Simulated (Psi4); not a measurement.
Cl$_{4}$Ge, triplet, geometry from GFN2-xTB (a higher spin typed on purpose: for a closed-shell molecule this is an excited state). Base run: TPSS/def2-TZVP (Psi4).

Psi4 was given this input:
```
memory 2 GB

molecule {
0 3
Cl   -0.55196530   -1.48824049   -1.97305168
Ge   -0.28089469   -0.23175313    0.12175552
Cl    1.94101718   -0.52392143    0.20795236
Cl   -0.42264221    1.77666194   -0.86610129
Cl   -0.43766672    0.67174117    2.40201375
}

set {
  basis def2-tzvp
  reference uks
}

energy('tpss')
print_variables()
```

Variants of this job, named by their change:

```csv
change,ΔE vs base (kcal/mol),<S^2>,SCF cycles,dipole (D)
base,0.000,2.004,14,0.75
charge = 0; multiplicity = 7,288.5,12.007,19,1.40
charge = 1; multiplicity = 4,242.8,3.756,13,-
charge = 0; multiplicity = 5,138.7,6.006,20,0.21
charge = 0; multiplicity = 1,-27.17,0.000,11,1.37
charge = 1; multiplicity = 2,215.5,0.752,14,-
charge = 2; multiplicity = 3,580.4,2.006,16,-
charge = -1; multiplicity = 2,-122.5,0.753,10,-
```

Open shells are given as the SCF converged; they aren't shown to be the lowest states, and a large step between rows can be another state.

All states are at the same geometry, so the differences are vertical. Another spin state of an ion may lie lower. Anions depend strongly on diffuse functions, and one that lies above the neutral species isn't bound at this level. A row whose <S^2> is well above S(S+1) is a mixture of spin states.
